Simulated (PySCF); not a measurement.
Ga(F)(OH)2(OH2) (FGaH4O3), SMILES O.[OH][Ga]([OH])[F] (of its parts, which are bonded in the computed structure), neutral, multiplicity 1. Atoms are numbered in the order given.

```xyz
9

Ga     0.1475    -0.1176    -0.1250
F      1.2340     1.2090     0.3349
O      0.6489    -1.7859     0.2433
H      1.4127    -1.8396     0.8276
O     -1.0315     0.2149    -1.4381
H     -1.1075    -0.4689    -2.1106
O     -1.2633     0.6579     1.2090
H     -1.9558     0.8757     0.5603
H     -0.8603     1.5019     1.4703
```
Charge 0, spin multiplicity 1.

The structure is a stationary point at ωB97X-D3(BJ)/def2-SVP. The structure was generated by enumeration; whether it is a known compound was not checked. The values are those of a single conformer.

These are KT2/pcSseg-1 (PySCF) values and carry that method's errors.

GIAO shieldings, no solvent; atoms listed in one row are averaged. δ = σ(ref) − σ: ¹⁹F against CFCl3 (σ = 127.1 ppm); ¹⁷O against H2O (σ = 330.4 ppm); ¹H against TMS (σ = 31.47 ppm), references at their B3LYP-D3(BJ)/def2-TZVP geometries, non-relativistic.

```
nucleus  atoms  count  δ (ppm)
-------  -----  -----  -------
¹⁹F         F2      1   -217.6
¹⁷O         O7      1     52.8
¹⁷O         O3      1     26.6
¹⁷O         O5      1     22.3
¹H          H8      1     3.51
¹H          H9      1     3.05
¹H          H6      1     1.23
¹H          H4      1     1.14
```
